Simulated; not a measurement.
Cost and result for the atomization energy of CH$_{5}$AlBN (`[NH2][Al]1[BH][CH2]1`) (9 atoms, 9 bonds).

Cartesian coordinates in Å:
```
N 0.7503 -1.0044 -1.6450
Al 0.7776 -0.3468 -0.0070
B 0.2563 0.5553 1.6542
C -0.9226 0.6869 0.7975
H 1.3930 -1.7055 -1.9765
H 0.1289 -0.7257 -2.3871
H 0.5756 1.0985 2.6579
H -1.1954 0.0904 -0.0969
H -1.7637 1.3513 1.0028
```

The species carries charge 0 and has multiplicity 1. All single points use the PBE0-D4/def2-TZVP geometry. It is one conformer, not always the lowest. Program: an electronic-structure code. All runs use 2 threads of an Arm Neoverse V2 on a shared host. Times are those of one run each, without the atoms' runs, and a repeat can differ threefold. Electronic energies, without spin–orbit coupling; frozen cores. CCSD(T)/CBS adds CCSD(T) − MP2 in def2-TZVPP to the MP2 limit, and its time is that of the two runs behind it. T1 = 0.013. B3LYP takes the VWN-RPA correlation (the form of Gaussian; ORCA's B3LYP/G).

CCSD(T)/CBS is a level of theory with its own doubt, some kJ/mol a heavy atom from the limit and from the frozen cores, so smaller differences don't rank the functionals.

```csv
level,functions,wall time,atomization (kJ/mol),difference from CCSD(T)/CBS,per bond
revPBE-D4/def2-TZVPP,205,2 s,3102.3,-2.4,-0.3
BLYP-D4/def2-TZVPP,205,2 s,3117.2,12.5,1.4
CCSD(T)/def2-SVP,85,2.1 s,2920.7,-184.0,-20.4
PBE0-D4/def2-TZVPP,205,2.6 s,3125.2,20.5,2.3
CAM-B3LYP-D4/def2-TZVPP,205,2.9 s,3125.8,21.1,2.3
B3LYP-D4/def2-TZVPP (with forces),205,4 s,3119.3,14.6,1.6
r2SCANh-D4/def2-TZVPP,205,4.4 s,3113.0,8.3,0.9
r2SCAN-D4/def2-TZVPP (with forces),205,4.5 s,3134.5,29.8,3.3
PBE-QIDH/def2-TZVPP,205,4.9 s,3092.7,-12.0,-1.3
B97M-V/def2-TZVPP,205,9 s,3138.8,34.1,3.8
MP2/def2-QZVPP,391,17 s,3122.7,18.0,2.0
CCSD(T)/def2-TZVPP,205,46 s,3017.8,-86.9,-9.7
CCSD(T)/CBS(def2),–,63 s,3104.7,0.0,0.0
```

In def2-TZVPP, CCSD(T) changes the Hartree–Fock value by +804.1 kJ/mol (the triples alone add +54.5 kJ/mol) and MP2 changes it by +857.2 kJ/mol; breaking electron pairs costs correlation energy, which Hartree–Fock lacks. From BLYP to BHLYP (50 % exact exchange), in def2-TZVPP and without D4, the atomization energy moves by −80.9 kJ/mol: exact exchange takes away binding that semilocal exchange gives to molecules. At CCSD(T), def2-SVP lies −184.0 kJ/mol from the extrapolated value and def2-TZVPP −86.9 kJ/mol: correlation converges slowly with the basis, and small sets miss more of it in the bonded molecule than in its fragments.
